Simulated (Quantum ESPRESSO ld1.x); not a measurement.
ld1.x (Quantum ESPRESSO 7.5) input

```
 &input
    atom='Es',
    iswitch=1,
    rel=1,
    lsd=1,
    dft='PZ',
    config='[Kr] 4d10 4f14 5s2 5p5 6s0 5d0',
    verbosity='high',
    prefix='ld1',
    max_out_wfc=37,
    file_charge='ld1.rho',
 /
```

Command: `OMP_NUM_THREADS=1 ld1.x < ld1.in > ld1.out`

Output:

```
     Program LD1 v.7.5 starts

     --------------------------- All-electron run ----------------------------

     scalar relativistic calculation

     atomic number is 99.00
     dft =PZ   lsd =1 sic =0 latt =0  beta=0.20 tr2=1.0E-14
     Exchange-correlation= PZ
                           (   1   1   0   0   0   0   0)
     mesh =2151 r(mesh) =  99.97100 a.u. xmin = -8.00 dx = 0.00800
     1 Ry =  13.60569312 eV, c = 137.03599908

     n l     nl                  e(Ry)          e(Ha)          e(eV)
     1 0     1S 1( 1.00)  -10308.198487239   -5154.099243620-140250.1852683
     2 0     2S 1( 1.00)   -2041.335931391   -1020.667965695 -27773.7902434
     2 1     2P 1( 3.00)   -1658.827162748    -829.413581374 -22569.4933204
     3 0     3S 1( 1.00)    -578.821683722    -289.410841861  -7875.2702016
     3 1     3P 1( 3.00)    -474.473331994    -237.236665997  -6455.5385502
     4 0     4S 1( 1.00)    -202.801094577    -101.400547289  -2759.2494578
     4 1     4P 1( 3.00)    -168.524369275     -84.262184637  -2292.8908521
     3 2     3D 1( 5.00)    -395.032308790    -197.516154395  -5374.6883671
     4 2     4D 1( 5.00)    -138.069796118     -69.034898059  -1878.5352755
     4 3     4F 1( 7.00)    -107.332597519     -53.666298759  -1460.3343839
     5 0     5S 1( 1.00)     -93.837677776     -46.918838888  -1276.7266472
     5 1     5P 1( 3.00)     -81.409125585     -40.704562793  -1107.6275801
     6 0     6S 1( 0.00)     -54.409452145     -27.204726072   -740.2783089
     5 2     5D 1( 0.00)     -69.323440810     -34.661720405   -943.1934619
     1 0     1S 2( 1.00)  -10308.166927512   -5154.083463756-140249.7558763
     2 0     2S 2( 1.00)   -2041.316995925   -1020.658497963 -27773.5326133
     2 1     2P 2( 3.00)   -1658.802275884    -829.401137942 -22569.1547174
     3 0     3S 2( 1.00)    -578.801227561    -289.400613780  -7874.9918814
     3 1     3P 2( 3.00)    -474.451534008    -237.225767004  -6455.2419734
     4 0     4S 2( 1.00)    -202.769363806    -101.384681903  -2758.8177387
     4 1     4P 2( 3.00)    -168.489245331     -84.244622666  -2292.4129665
     3 2     3D 2( 5.00)    -395.011493619    -197.505746810  -5374.4051622
     4 2     4D 2( 5.00)    -138.031002444     -69.015501222  -1878.0074607
     4 3     4F 2( 7.00)    -107.293843485     -53.646921742  -1459.8071084
     5 0     5S 2( 1.00)     -93.694148276     -46.847074138  -1274.7738289
     5 1     5P 2( 2.00)     -81.256144025     -40.628072012  -1105.5461600
     6 0     6S 2( 0.00)     -54.327582095     -27.163791048   -739.1644101
     5 2     5D 2( 0.00)     -69.172828158     -34.586414079   -941.1442724

     final scf error:  6.7E-15 reached in  26 iterations

     Etot =  -66725.336214 Ry,  -33362.668107 Ha, -907844.448062 eV
     Total magnetization:    1.00 Bohr mag.

     Ekin =   81685.313248 Ry,   40842.656624 Ha, 1111385.304704 eV
     Encl = -166985.417313 Ry,  -83492.708657 Ha,-2271952.343983 eV
     Eh   =   19543.874211 Ry,    9771.937105 Ha,  265907.954949 eV
     Exc  =    -969.106360 Ry,    -484.553180 Ha,  -13185.363732 eV

     normalization and overlap integrals

     s(1S/1S) =  1.000000  <r> =   0.0122  <r2> =    0.0002  r(max) =   0.0070
     s(1S/2S) = -0.065487
     s(1S/3S) = -0.028450
     s(1S/4S) = -0.014704
     s(1S/5S) = -0.008189
     s(1S/6S) = -0.005393
     s(2S/2S) =  1.000000  <r> =   0.0511  <r2> =    0.0031  r(max) =   0.0430
     s(2S/3S) = -0.019050
     s(2S/4S) = -0.009346
     s(2S/5S) = -0.005136
     s(2S/6S) = -0.003367
     s(2P/2P) =  1.000000  <r> =   0.0487  <r2> =    0.0029  r(max) =   0.0375
     s(2P/3P) = -0.013968
     s(2P/4P) = -0.006573
     s(2P/5P) = -0.003617
     s(3S/3S) =  1.000000  <r> =   0.1319  <r2> =    0.0200  r(max) =   0.1216
     s(3S/4S) = -0.007010
     s(3S/5S) = -0.003684
     s(3S/6S) = -0.002381
     s(3P/3P) =  1.000000  <r> =   0.1380  <r2> =    0.0221  r(max) =   0.1265
     s(3P/4P) = -0.005664
     s(3P/5P) = -0.002976
     s(4S/4S) =  1.000000  <r> =   0.2820  <r2> =    0.0897  r(max) =   0.2706
     s(4S/5S) = -0.002760
     s(4S/6S) = -0.001711
     s(4P/4P) =  1.000000  <r> =   0.3064  <r2> =    0.1065  r(max) =   0.2931
     s(4P/5P) = -0.002293
     s(3D/3D) =  1.000000  <r> =   0.1260  <r2> =    0.0185  r(max) =   0.1036
     s(3D/4D) = -0.004177
     s(3D/5D) = -0.002120
     s(4D/4D) =  1.000000  <r> =   0.3149  <r2> =    0.1137  r(max) =   0.2931
     s(4D/5D) = -0.001840
     s(4F/4F) =  1.000000  <r> =   0.3016  <r2> =    0.1049  r(max) =   0.2498
     s(5S/5S) =  1.000000  <r> =   0.5427  <r2> =    0.3281  r(max) =   0.5341
     s(5S/6S) = -0.001264
     s(5P/5P) =  1.000000  <r> =   0.5940  <r2> =    0.3940  r(max) =   0.5879
     s(6S/6S) =  1.000000  <r> =   0.9033  <r2> =    0.9069  r(max) =   0.9351
     s(5D/5D) =  1.000000  <r> =   0.6375  <r2> =    0.4567  r(max) =   0.6318
     s(1S/1S) =  1.000000  <r> =   0.0122  <r2> =    0.0002  r(max) =   0.0070
     s(1S/2S) = -0.065487
     s(1S/3S) = -0.028450
     s(1S/4S) = -0.014704
     s(1S/5S) = -0.008196
     s(1S/6S) = -0.005384
     s(2S/2S) =  1.000000  <r> =   0.0511  <r2> =    0.0031  r(max) =   0.0430
     s(2S/3S) = -0.019049
     s(2S/4S) = -0.009346
     s(2S/5S) = -0.005140
     s(2S/6S) = -0.003361
     s(2P/2P) =  1.000000  <r> =   0.0487  <r2> =    0.0029  r(max) =   0.0375
     s(2P/3P) = -0.013968
     s(2P/4P) = -0.006574
     s(2P/5P) = -0.003618
     s(3S/3S) =  1.000000  <r> =   0.1319  <r2> =    0.0200  r(max) =   0.1216
     s(3S/4S) = -0.007010
     s(3S/5S) = -0.003687
     s(3S/6S) = -0.002377
     s(3P/3P) =  1.000000  <r> =   0.1380  <r2> =    0.0221  r(max) =   0.1265
     s(3P/4P) = -0.005664
     s(3P/5P) = -0.002977
     s(4S/4S) =  1.000000  <r> =   0.2820  <r2> =    0.0897  r(max) =   0.2706
     s(4S/5S) = -0.002762
     s(4S/6S) = -0.001708
     s(4P/4P) =  1.000000  <r> =   0.3064  <r2> =    0.1065  r(max) =   0.2931
     s(4P/5P) = -0.002294
     s(3D/3D) =  1.000000  <r> =   0.1260  <r2> =    0.0185  r(max) =   0.1036
     s(3D/4D) = -0.004178
     s(3D/5D) = -0.002119
     s(4D/4D) =  1.000000  <r> =   0.3148  <r2> =    0.1137  r(max) =   0.2931
     s(4D/5D) = -0.001840
     s(4F/4F) =  1.000000  <r> =   0.3014  <r2> =    0.1048  r(max) =   0.2498
     s(5S/5S) =  1.000000  <r> =   0.5425  <r2> =    0.3279  r(max) =   0.5341
     s(5S/6S) = -0.001264
     s(5P/5P) =  1.000000  <r> =   0.5940  <r2> =    0.3940  r(max) =   0.5879
     s(6S/6S) =  1.000000  <r> =   0.9043  <r2> =    0.9088  r(max) =   0.9351
     s(5D/5D) =  1.000000  <r> =   0.6377  <r2> =    0.4570  r(max) =   0.6318

     ------------------------ End of All-electron run ------------------------
```

Run on one thread of a shared host, so times are rough (Intel(R) Xeon(R) Processor @ 2.60GHz): 0.94 s of CPU time, 0.98 s wall, 26 iterations on 2151 mesh points.
